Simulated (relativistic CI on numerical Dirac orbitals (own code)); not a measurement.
Computed by Dirac-Coulomb-Breit CI, KLI orbitals optimised for each configuration, QED by a radiative potential, unscaled Slater integrals (own radial code, finite nucleus).

Configurations in the expansion (outside the closed core [Ar] 3d10 4s2): 4p6 4d10 4f14, 4p6 4d10 4f13 5s, 4p6 4d10 4f12 5s2, 4p6 4d10 4f13 5p, 4p6 4d10 4f12 5s 5p, 4p6 4d10 4f13 5d, 4p6 4d10 4f12 5p2, 4p6 4d10 4f12 5s 5d, 4p6 4d9 4f14 5s, 4p6 4d9 4f13 5s2, 4p6 4d10 4f12 5p 5d, 4p6 4d10 4f13 5f, 4p6 4d9 4f13 5s 5p, 4p6 4d9 4f14 5p, 4p6 4d10 4f13 6s, 4p6 4d10 4f12 5d2, 4p6 4d10 4f13 5g, 4p6 4d9 4f13 5p2, 4p6 4d10 4f13 6p, 4p6 4d9 4f13 5s 5d, 4p6 4d8 4f14 5s2, 4p6 4d9 4f14 5d, 4p5 4d10 4f13 5s2, 4p6 4d10 4f13 6d, 4p6 4d9 4f13 5p 5d, 4p5 4d10 4f14 5s, 4p6 4d10 4f13 6f, 4p6 4d8 4f14 5s 5p, 4p5 4d10 4f13 5s 5p, 4p6 4d10 4f13 7s, 4p6 4d9 4f14 5f, 4p6 4d9 4f13 5d2, 4p6 4d10 4f13 7p, 4p6 4d8 4f14 5p2, 4p6 4d8 4f14 5s 5d, 4p5 4d10 4f13 5p2. Levels of other configurations are missing.

At this charge energies of transitions that change n are usually good to better than 1 %, and those within a shell (Δn = 0) to a few per cent.

Outline of the computed level scheme of Cf XXXIX. Lowest level of each configuration: 4p6 4d10 4f14 1S_0 at 0.000 eV; 4p6 4d10 4f13 5s 3F°_4 at 233.622 eV; 4p6 4d10 4f13 5p 3D_3 at 315.451 eV; 4p6 4d10 4f12 5s2 3H_6 at 477.092 eV; 4p6 4d10 4f12 5s 5p 5G°_6 at 549.467 eV; 4p6 4d10 4f13 5d 3P°_2 at 554.884 eV.

Some strong electric-dipole decays among the lowest 45 levels: 4p6 4d10 4f13 5d 3H°_5 → 4p6 4d10 4f13 5p 3G_4 (1.4e+12 s⁻¹); 4p6 4d10 4f13 5d 3P°_2 → 4p6 4d10 4f13 5p 3D_3 (1.4e+12 s⁻¹); 4p6 4d10 4f13 5d 3F°_3 → 4p6 4d10 4f13 5p 3D_3 (1.1e+12 s⁻¹); 4p6 4d10 4f13 5d 3G°_4 → 4p6 4d10 4f13 5p 3G_4 (9.0e+11 s⁻¹); 4p6 4d10 4f13 5p 3G_5 → 4p6 4d10 4f13 5s 3F°_4 (7.8e+11 s⁻¹); 4p6 4d10 4f13 5p 3G_4 → 4p6 4d10 4f13 5s 3F°_3 (7.8e+11 s⁻¹); 4p6 4d10 4f13 5p 1D_2 → 4p6 4d10 4f13 5s 1F°_3 (7.4e+11 s⁻¹); 4p6 4d10 4f13 5p 3D_1 → 4p6 4d10 4f13 5s 3F°_2 (7.4e+11 s⁻¹).

LS names give the leading component of a level, which can be under half, so a name can repeat, a term be missing and a line seem to break the LS rules.

The calculation behind this took 6.8 s of wall time on one thread (processor not recorded).
